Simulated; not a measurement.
# Vertical ionisation from total energies

System: disulfane (H2S2), singlet, at a GFN2-xTB geometry. Level: HF/cc-pVTZ. Sums are taken with unrounded values, so a last digit can differ.

Total energies at one geometry, open shells unrestricted:

| state | E (Eh) |
|---|---|
| charge +0, multiplicity 1 | -796.26063 |
| charge +1, multiplicity 2 | -795.92947 |
| charge +0, multiplicity 3 | -796.10668 |

### Question
Work out the vertical ionisation energy, the singlet-triplet gap.

### Answer
IP = E(+1) - E(0) = 0.33116 Eh × 27.2114 eV/Eh = 9.01 eV. The triplet lies 0.15395 Eh = 4.19 eV above the singlet. All are values of this method in this basis, for the states on which the SCF converged; none is measured.
